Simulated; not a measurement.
Ra LXXVII, configuration [Ne] 3s2. All-electron calculation, scalar-relativistic Kohn-Sham, LB94 model potential, spin-polarised, spherical densities, finite nucleus; Fermi nuclear charge, rms radius 5.7211 fm. Program: a radial shooting solver on a logarithmic mesh with Libxc functionals.

Radial electron density D(r) = 4 pi r^2 rho(r):

r (bohr)  D(r) (e/bohr)
0.001831          38.32
0.002048          43.77
0.002272          49.31
0.002521          55.31
0.00282           62.24
0.003129          69.06
0.003472          76.15
0.003883          83.97
0.004309          91.24
0.004781          98.32
0.005348          105.5
0.005934          111.4
0.006584          116.5
0.007364          120.5
0.008171          122.8
0.009067          123.5
0.01014           122.3
0.01125           119.7
0.01249           115.8
0.01397           110.6
0.0155            105.8
0.0172            101.6
0.01908           99.03
0.02134           98.86
0.02368           101.7
0.02628           107.5
0.02939           116.4
0.03261           126.0
0.03618           135.2
0.04047           142.2
0.04491           144.0
0.04983           139.9
0.05574           128.5
0.06185           112.3
0.06862           92.93
0.07676           71.58
0.08517           54.12
0.0945            40.76
0.1057            31.40
0.1173            26.40
0.1301            23.25
0.1456            20.11
0.1615            16.53
0.1792            12.35
0.1989            8.208
0.2224            4.551
0.2468            2.257
0.2739           0.9515
0.3063           0.3078
0.3399          0.08815
0.3771          0.02037
0.4218         0.003230
0.4681        0.0004454

D(r) has 2 maxima, at r = 0.00899, 0.0442 bohr, and minima at 0.0203 bohr, inside which lie 1.97 electrons.

The calculation behind this took 0.15 s (wall time) on one thread (processor not recorded).
